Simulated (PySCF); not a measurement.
Al(H)2(OH)(NH3) (AlH₆NO), SMILES N.[OH][AlH2] (of its parts, which are bonded in the computed structure), neutral, multiplicity 1.

Geometry: B3LYP-D3(BJ)/def2-TZVP. A frequency run showed that this geometry is not a minimum.

Computed with PySCF with r2SCAN/def2-TZVPD.

Symmetry labels are those of the subgroup Cs that the program uses (full group Cs).

List the valence orbital energies around the gap with their symmetry. (The exact figures need the calculation; the answer reports its results.)


```json
[
 {"orbital": "HOMO−7", "symmetry": "A'", "energy (eV)": "-14.07"},
 {"orbital": "HOMO−6", "symmetry": "A\"", "energy (eV)": "-13.95"},
 {"orbital": "HOMO−5", "symmetry": "A'", "energy (eV)": "-12.08"},
 {"orbital": "HOMO−4", "symmetry": "A'", "energy (eV)": "-10.23"},
 {"orbital": "HOMO−3", "symmetry": "A'", "energy (eV)": "-8.32"},
 {"orbital": "HOMO−2", "symmetry": "A\"", "energy (eV)": "-7.22"},
 {"orbital": "HOMO−1", "symmetry": "A'", "energy (eV)": "-7.00"},
 {"orbital": "HOMO", "symmetry": "A\"", "energy (eV)": "-5.97"},
 {"orbital": "LUMO", "symmetry": "A'", "energy (eV)": "-0.47"},
 {"orbital": "LUMO+1", "symmetry": "A'", "energy (eV)": "0.29"},
 {"orbital": "LUMO+2", "symmetry": "A'", "energy (eV)": "1.28"},
 {"orbital": "LUMO+3", "symmetry": "A\"", "energy (eV)": "1.62"}
]
```
